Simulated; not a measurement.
`BOC[SiH3]` → `BO[SiH3]` + `[CH2]` (triplet) at 600 K and 1 bar (formal loss of a carbene).

Isolated molecules relaxed with PBE0-D4/def2-TZVP; ΔE leaves out vibrations. CBS: MP2 limit from def2 TZ/QZ plus the TZ coupled-cluster correction, frozen cores. This one scheme is used for every species. Triplets are unrestricted, without spin–orbit coupling. One conformer a species, not always the lowest.

```
          species  CCSD(T)/CBS energy (Eh)  H − E (kJ/mol)  S (J/(mol·K))
      `BOC[SiH3]`               -431.31867           264.2          411.4
       `BO[SiH3]`               -392.11480           178.4          358.6
`[CH2]` (triplet)                -39.09499            66.5          220.8
```

H − E and S are ideal-gas, rigid-rotor, harmonic terms from PBE0-D4/def2-TZVP, for one conformer and one mirror image of each species, with the whole ground term of open shells counted as degenerate. 1 Eh = 2625.50 kJ/mol, R = 8.31446 J/(mol·K).

Problem. By hand: ΔE, ΔH, ΔS and ΔG.

Solution. ΔE = (-392.11480) + (-39.09499) − (-431.31867) = 0.10888 Eh = 285.9 kJ/mol. Δ(H − E) = 178.4 + 66.5 − 264.2 = -19.3, so ΔH = 266.6 kJ/mol. ΔS = 358.6 + 220.8 − 411.4 = 168.0 J/(mol·K). ΔG = 266.6 − 600 × (168.0)/1000 = 165.8 kJ/mol.

Problem. By hand: the equilibrium constant, and the temperature at which ΔG would vanish if ΔH and ΔS stayed fixed.

Solution. log₁₀ K = −ΔG/(RT ln 10) = -14.4. ΔG = 0 at ΔH/ΔS = 1587 K.

The number of gas molecules changes by +1, which sets the sign of ΔS. A doubt of 5 kJ/mol in ΔE shifts log₁₀ K by 0.4 here. Other conformers and mirror images would add mixing entropy, several J/(mol·K) or more a flexible species. A triplet takes part, so the spin changes. These are equilibria of isolated gas molecules and say nothing of rates. Largest T1 diagnostic: 0.014 (customary marks: 0.02 for closed shells, 0.045 for open ones).

Wall times of runs on species here (3 to 11 atoms): PBE0-D4/def2-TZVP relaxation (3 runs), 2.4 to 38 s each; PBE0-D4/def2-TZVP vibrational analysis (3 runs), 1.9 s to 2.8 min each. They ran on 2 to 4 threads of various AMD EPYC and Arm Neoverse processors. The hosts were shared, and the program was a development build.
